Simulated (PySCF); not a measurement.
C6H8N (SMILES [NH3+]c1ccccc1), charge +1, singlet, at a GFN2-xTB geometry. Base run: M062X/cc-pVDZ (PySCF).

The PySCF input:
```python
from pyscf import gto, scf, dft

mol = gto.Mole()
mol.atom = '''
    N    -2.304251   -0.120615    0.271809
    C    -0.827573   -0.045694    0.103232
    C    -0.159448   -1.118567   -0.459111
    C     1.214441   -1.038239   -0.624000
    C     1.896319    0.101597   -0.229119
    C     1.211991    1.167173    0.333263
    C    -0.161951    1.098980    0.503425
    H    -2.784471    0.227506   -0.570829
    H    -2.594381   -1.095526    0.428486
    H    -2.598766    0.455289    1.072287
    H    -0.692947   -2.005637   -0.765225
    H     1.747087   -1.868141   -1.059380
    H     2.965114    0.158947   -0.358483
    H     1.742779    2.052940    0.642400
    H    -0.697337    1.927430    0.941939
'''
mol.basis = 'cc-pvdz'
mol.charge = 1
mol.spin = 0
mol.verbose = 4
mol.build()

mf = dft.RKS(mol)
mf.xc = 'm062x'
mf.kernel()
mf.analyze()
```

The base run was repeated with changes; each row names its change, and settings that it needs were set with it.

```csv
change,ΔE vs base (mEh),fitting functions
base,0.000,-
auxbasis = def2-universal-jfit,[?],[?]
auxbasis = default (with mf = mf.density_fit()),0.204,674
auxbasis = cc-pvtz-ri,-0.426,807
auxbasis = cc-pvqz-jkfit,-0.025,1150
auxbasis = cc-pvtz-jkfit,0.003,793
auxbasis = even-tempered beta=1.6,0.014,1487
auxbasis = even-tempered beta=3.0,-0.424,670
auxbasis = def2-tzvp-ri,[?],[?]
auxbasis = cc-pvdz-jkfit,0.204,674
```

Task: What belongs in the gaps?

Result: 
- auxbasis = def2-universal-jfit, ΔE vs base (mEh): 1.357
- auxbasis = def2-universal-jfit, fitting functions: 431
- auxbasis = def2-tzvp-ri, ΔE vs base (mEh): -0.133
- auxbasis = def2-tzvp-ri, fitting functions: 652

A fitting set is made for a task (jfit for Coulomb, jkfit for Coulomb and exchange, ri for correlation) and for a family of orbital bases.
